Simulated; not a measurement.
input.yaml

```yaml
crystal:
  periodic: [false, false, false]
  atoms:
    - { symbol: S, position_ang: [-2.158041, 0.969332, 0.586398] }
    - { symbol: Si, position_ang: [-1.120054, -0.083034, -0.942791] }
    - { symbol: B, position_ang: [0.712247, -0.567499, -0.433015] }
    - { symbol: C, position_ang: [1.175721, -0.520527, 1.06071] }
    - { symbol: Cl, position_ang: [1.749444, 1.16402, 0.428376] }
    - { symbol: H, position_ang: [-1.283204, 2.002358, 0.59496] }
    - { symbol: H, position_ang: [-1.134726, 0.668783, -2.180771] }
    - { symbol: H, position_ang: [-1.873604, -1.295437, -1.173171] }
    - { symbol: H, position_ang: [1.468924, -1.017578, -1.204316] }
    - { symbol: H, position_ang: [2.070691, -1.05797, 1.411009] }
    - { symbol: H, position_ang: [0.458101, -0.319347, 1.873011] }
basis:
  gaussian: { orbitals: STO-3G }
hamiltonian:
  xc: pbe0
  dispersion: d4
md:
  timestep: 0.5
  n_steps: 250
  ensemble: nvt_nose_hoover
  temperature: 1000.0
  initial_velocities: maxwell_boltzmann
  seed: 147280
scf:
  lower_state_search: "off"
```

Run as:

```bash
$ dft run input.yaml --threads 1 --pin off --max-ram 2048MiB --backend cpu --events-out ev --progress --plain --runs-dir out
```

Hardware: 1 thread of Arm Neoverse V2 (shared host).

**Question.** Roughly how long does this run take, and how much memory?

**Answer.** 6.7 min, with a peak of 0.098 GiB, for 251 ionic steps.
